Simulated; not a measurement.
Eu2+, configuration [Xe] 4f7. Calculated with a radial shooting solver on a logarithmic mesh with Libxc functionals: scalar-relativistic Kohn-Sham, r2SCAN, spin-polarised, spherical densities, finite nucleus; open shells are filled with parallel spins first (spin-orbit coupling, left out, can overturn this in heavy ions); meta-GGA in the generalised Kohn-Sham scheme; Fermi nuclear charge, rms radius 5.1115 fm.

Unscreened Slater integrals over Kohn-Sham orbitals (cm^-1). They are taken over the spin-up orbitals.

integral,value
"F0(4f,4f)",222040
"F2(4f,4f)",102770
"F4(4f,4f)",63950
"F6(4f,4f)",45861
"F0(4f,5p)",146610
"F2(4f,5p)",52392
"G2(4f,5p)",29526
"G4(4f,5p)",22311
"F0(4f,5s)",164270
"G3(4f,5s)",33424
"F0(4f,4d)",254850
"F2(4f,4d)",119800
"F4(4f,4d)",75975
"G1(4f,4d)",140850
"G3(4f,4d)",87926
"G5(4f,4d)",62025
"F0(5p,5p)",123900
"F2(5p,5p)",66766
"F0(5p,5s)",132560
"G1(5p,5s)",88635
"F0(5p,4d)",155410
"F2(5p,4d)",42990
"G1(5p,4d)",11904
"G3(5p,4d)",11578
"F0(5s,5s)",143890
"F0(5s,4d)",176550
"G2(5s,4d)",18577
"F0(4d,4d)",301810
"F2(4d,4d)",153580
"F4(4d,4d)",102740

Derived for the open shells (J is the average intra-shell exchange parameter used in DFT+U). 4f: F4/F2 = 0.622, F6/F2 = 0.446, J = (286 F2 + 195 F4 + 250 F6)/6435 = 8287 cm^-1.

The run behind this took 0.17 s of wall time on one thread (processor not recorded).
